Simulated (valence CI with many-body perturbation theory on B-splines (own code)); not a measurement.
**Forbidden lines of Es⁴⁸⁺**

Level of theory: valence CI with perturbative core correlation (CI+MBPT): five valence electrons over a frozen Dirac-Fock core [Kr] 4d10, a basis of 7 s, 7 p, 7 d, 7 f, 4 g, 2 h functions for each j, with the one-electron correlation potential Σ1 (screened to all orders), the two-electron term Σ2, the three-electron term Σ3, Breit, model QED; selected single and double excitations, second order for the rest, scaled by the run's own slope (own B-spline code, finite nucleus).

No measured spectrum was set against this ion. As an estimate, large intervals hold to a few tenths of a per cent, small ones and those within an open d or f shell to about a per cent. Among the levels kept, up to 920 cm⁻¹ of a level comes from second order outside the variational space, and about a tenth of that is noise between levels of different J, which matters for small intervals. Only levels of the ground parity were solved; by the run's estimate the other parity begins above the list, which can be wrong where configurations are misplaced.

Lines 1 to 50 of 120 in falling wavelength, among levels below 121.18 eV, chosen from the decays that carry over 1 % of a level's rate. Wavelengths and rates use the calculated energies. S is in atomic units (e²a₀⁴ for E2 and M2, e²a₀⁶ for E3), for M1 in squared Bohr magnetons. Weak lines are less certain than strong ones. Lines between different terms over intervals too small for the method are left out, as are lines whose strength nearly cancels. Where a level lies close to another of its J and parity, the split of strength between their lines is uncertain.

Levels are named by their leading jj configuration (3d3/2^4 stands for four electrons in 3d with j = 3/2), which in mixed levels can hold well under half, so a name can repeat and another be missing. Letters in brackets count levels of one name in rising energy.

| λ vac (Å) | Upper | Lower | Type | A (s⁻¹) | S (a.u.) |
| --- | --- | --- | --- | --- | --- |
| 47980 | (4f5/2^3 4f7/2^2) J=21/2 | (4f5/2^3 4f7/2^2) J=19/2 | M1 | 7.98e-02 | 7.19e+00 |
| 17930 | (4f5/2^4 4f7/2) J=13/2 | (4f5/2^4 4f7/2) J=11/2 [a] | M1 | 2.62e+00 | 7.84e+00 |
| 13940 | (4f5/2^3 4f7/2^2) J=17/2 [b] | (4f5/2^3 4f7/2^2) J=19/2 | M1 | 9.59e-01 | 1.73e+00 |
| 10030 | (4f5/2^3 4f7/2^2) J=17/2 [b] | (4f5/2^3 4f7/2^2) J=15/2 [b] | M1 | 9.03e+00 | 6.09e+00 |
| 7598 | (4f5/2^4 4f7/2) J=11/2 [a] | (4f5/2^4 4f7/2) J=9/2 [a] | M1 | 4.53e+01 | 8.84e+00 |
| 6512 | (4f5/2^4 4f7/2) J=1/2 | (4f5/2^4 4f7/2) J=3/2 [a] | M1 | 1.84e+02 | 3.77e+00 |
| 4681 | (4f5/2^4 4f7/2) J=3/2 [b] | (4f5/2^4 4f7/2) J=5/2 [b] | M1 | 1.05e+02 | 1.60e+00 |
| 4426 | (4f5/2^4 4f7/2) J=13/2 | (4f5/2^4 4f7/2) J=15/2 | M1 | 1.12e+02 | 5.04e+00 |
| 4405 | (4f5/2^4 4f7/2) J=9/2 [b] | (4f5/2^4 4f7/2) J=7/2 [b] | M1 | 2.32e+02 | 7.35e+00 |
| 3694 | (4f5/2^4 4f7/2) J=11/2 [b] | (4f5/2^4 4f7/2) J=9/2 [b] | M1 | 2.39e+02 | 5.37e+00 |
| 3527 | (4f5/2^3 4f7/2^2) J=19/2 | (4f5/2^3 4f7/2^2) J=17/2 [a] | M1 | 3.33e+02 | 1.08e+01 |
| 2815 | (4f5/2^3 4f7/2^2) J=17/2 [b] | (4f5/2^3 4f7/2^2) J=17/2 [a] | M1 | 1.24e+01 | 1.85e-01 |
| 2611 | (4f5/2^4 4f7/2) J=9/2 [b] | (4f5/2^4 4f7/2) J=11/2 [a] | M1 | 2.22e+02 | 1.47e+00 |
| 2465 | (4f5/2^4 4f7/2) J=5/2 [b] | (4f5/2^4 4f7/2) J=7/2 [b] | M1 | 7.29e+02 | 2.43e+00 |
| 2233 | (4f5/2^4 4f7/2) J=7/2 [c] | (4f5/2^3 4f7/2^2) J=5/2 [a] | M1 | 6.65e+02 | 2.19e+00 |
| 2086 | (4f5/2^4 4f7/2) J=9/2 [a] | (4f5/2^4 4f7/2) J=7/2 [a] | M1 | 3.06e+03 | 1.03e+01 |
| 2061 | (4f5/2^3 4f7/2^2) J=11/2 [b] | (4f5/2^3 4f7/2^2) J=11/2 [a] | M1 | 4.01e+02 | 1.56e+00 |
| 1943 | (4f5/2^4 4f7/2) J=9/2 [b] | (4f5/2^4 4f7/2) J=9/2 [a] | M1 | 2.83e+02 | 7.70e-01 |
| 1913 | (4f5/2^3 4f7/2^2) J=17/2 [b] | (4f5/2^3 4f7/2^2) J=15/2 [a] | M1 | 1.20e+01 | 5.63e-02 |
| 1831 | (4f5/2^3 4f7/2^2) J=13/2 [c] | (4f5/2^3 4f7/2^2) J=11/2 [a] | M1 | 1.25e+03 | 3.97e+00 |
| 1673 | (4f5/2^3 4f7/2^2) J=9/2 [c] | (4f5/2^3 4f7/2^2) J=9/2 [a] | M1 | 1.42e+03 | 2.47e+00 |
| 1673 | (4f5/2^4 4f7/2) J=11/2 [b] | (4f5/2^4 4f7/2) J=13/2 | M1 | 8.33e+02 | 1.73e+00 |
| 1551 | (4f5/2^4 4f7/2) J=7/2 [b] | (4f5/2^4 4f7/2) J=5/2 [a] | M1 | 5.69e+03 | 6.30e+00 |
| 1530 | (4f5/2^4 4f7/2) J=11/2 [b] | (4f5/2^4 4f7/2) J=11/2 [a] | M1 | 2.82e+02 | 4.49e-01 |
| 1463 | (4f5/2^3 4f7/2^2) J=13/2 [a] | (4f5/2^4 4f7/2) J=11/2 [b] | M1 | 8.73e+02 | 1.42e+00 |
| 1304 | (4f5/2^4 4f7/2) J=7/2 [b] | (4f5/2^4 4f7/2) J=7/2 [a] | M1 | 3.14e+03 | 2.06e+00 |
| 1273 | (4f5/2^4 4f7/2) J=11/2 [b] | (4f5/2^4 4f7/2) J=9/2 [a] | M1 | 5.68e+02 | 5.22e-01 |
| 1222 | (4f5/2^3 4f7/2^2) J=9/2 [d] | (4f5/2^3 4f7/2^2) J=9/2 [a] | M1 | 2.05e+03 | 1.39e+00 |
| 1122 | (4f5/2^3 4f7/2^2) J=11/2 [a] | (4f5/2^4 4f7/2) J=9/2 [b] | M1 | 1.94e+03 | 1.22e+00 |
| 1064 | (4f5/2^3 4f7/2^2) J=3/2 [b] | (4f5/2^4 4f7/2) J=3/2 [b] | M1 | 6.22e+03 | 1.11e+00 |
| 1049 | (4f5/2^3 4f7/2^2) J=9/2 [b] | (4f5/2^4 4f7/2) J=11/2 [b] | M1 | 3.49e+03 | 1.49e+00 |
| 1034 | (4f5/2^3 4f7/2^2) J=7/2 [b] | (4f5/2^4 4f7/2) J=5/2 [b] | M1 | 1.51e+03 | 4.95e-01 |
| 1023 | (4f5/2^4 4f7/2) J=5/2 [b] | (4f5/2^4 4f7/2) J=3/2 [a] | M1 | 4.94e+03 | 1.18e+00 |
| 1006 | (4f5/2^4 4f7/2) J=9/2 [b] | (4f5/2^4 4f7/2) J=7/2 [a] | M1 | 3.07e+03 | 1.16e+00 |
| 1003 | (4f5/2^3 4f7/2^2) J=5/2 [b] | (4f5/2^4 4f7/2) J=5/2 [b] | M1 | 4.46e+03 | 1.00e+00 |
| 964.2 | (4f5/2^4 4f7/2) J=3/2 [b] | (4f5/2^4 4f7/2) J=1/2 | M1 | 6.33e+02 | 8.42e-02 |
| 958.7 | (4f5/2^4 4f7/2) J=7/2 [c] | (4f5/2^4 4f7/2) J=5/2 [b] | M1 | 2.32e+03 | 6.07e-01 |
| 952.1 | (4f5/2^4 4f7/2) J=5/2 [b] | (4f5/2^4 4f7/2) J=5/2 [a] | M1 | 2.69e+03 | 5.17e-01 |
| 904.6 | (4f5/2^3 4f7/2^2) J=11/2 [b] | (4f5/2^4 4f7/2) J=11/2 [b] | M1 | 1.69e+03 | 5.58e-01 |
| 872.8 | (4f5/2^3 4f7/2^2) J=7/2 [b] | (4f5/2^4 4f7/2) J=9/2 [b] | M1 | 3.62e+03 | 7.14e-01 |
| 867.1 | (4f5/2^3 4f7/2^2) J=3/2 [b] | (4f5/2^4 4f7/2) J=5/2 [b] | M1 | 1.28e+04 | 1.24e+00 |
| 859.5 | (4f5/2^3 4f7/2^2) J=7/2 [a] | (4f5/2^4 4f7/2) J=7/2 [b] | M1 | 1.65e+04 | 3.10e+00 |
| 852.7 | (4f5/2^4 4f7/2) J=5/2 [b] | (4f5/2^4 4f7/2) J=7/2 [a] | M1 | 2.72e+03 | 3.75e-01 |
| 843.7 | (4f5/2^3 4f7/2^2) J=15/2 [a] | (4f5/2^4 4f7/2) J=13/2 | M1 | 1.03e+04 | 3.66e+00 |
| 839.8 | (4f5/2^4 4f7/2) J=3/2 [b] | (4f5/2^4 4f7/2) J=3/2 [a] | M1 | 6.58e+02 | 5.78e-02 |
| 818.5 | (4f5/2^4 4f7/2) J=7/2 [c] | (4f5/2^4 4f7/2) J=9/2 [b] | M1 | 5.85e+02 | 9.51e-02 |
| 817.2 | (4f5/2^3 4f7/2^2) J=9/2 [a] | (4f5/2^4 4f7/2) J=9/2 [a] | M1 | 1.82e+04 | 3.69e+00 |
| 817.1 | (4f5/2^3 4f7/2^2) J=9/2 [b] | (4f5/2^4 4f7/2) J=9/2 [b] | M1 | 3.12e+04 | 6.32e+00 |
| 797.0 | (4f5/2^3 4f7/2^2) J=11/2 [c] | (4f5/2^4 4f7/2) J=11/2 [b] | M1 | 4.97e+04 | 1.12e+01 |
| 795.6 | (4f5/2^3 4f7/2^2) J=9/2 [d] | (4f5/2^4 4f7/2) J=11/2 [b] | M1 | 5.13e+03 | 9.57e-01 |

Run time: the calculation behind this needed 5.1 min on one thread of Intel Xeon at 2.3 GHz. The host was shared with other jobs.
